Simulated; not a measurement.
Sb2+, 49 electrons, occupied as [Kr] 4d10 5s2 5p(up 1, down 0) (the NIST ground configuration). All-electron calculation, scalar-relativistic Kohn-Sham, LDA (Slater exchange, Perdew-Wang correlation), spin-polarised, spherical densities, point nucleus. Program: a radial shooting solver on a logarithmic mesh with Libxc functionals.

Unscreened Slater integrals over Kohn-Sham orbitals (cm^-1). They are taken over the spin-up orbitals.

integral    value
F0(5p,5p)   79844
F2(5p,5p)   43298
F0(5p,5s)   86148
G1(5p,5s)   56983
F0(5p,4d)   99613
F2(5p,4d)   27716
G1(5p,4d)  9493.5
G3(5p,4d)  8509.2
F0(5p,4p)  101500
F2(5p,4p)   22821
G0(5p,4p)  4459.2
G2(5p,4p)  5675.6
F0(5s,5s)   94832
F0(5s,4d)  115600
G2(5s,4d)   15717
F0(5s,4p)  118450
G1(5s,4p)  8119.0
F0(4d,4d)  193210
F2(4d,4d)   96979
F4(4d,4d)   63933
F0(4d,4p)  209910
F2(4d,4p)  105490
G1(4d,4p)  134030
G3(4d,4p)   82541
F0(4p,4p)  231600
F2(4p,4p)  121260

Derived for the open shells (J is the average intra-shell exchange parameter used in DFT+U). 5p: J = F2/5 = 8660 cm^-1.

Time and hardware: the calculation behind this took 0.31 s on one thread (processor not recorded).
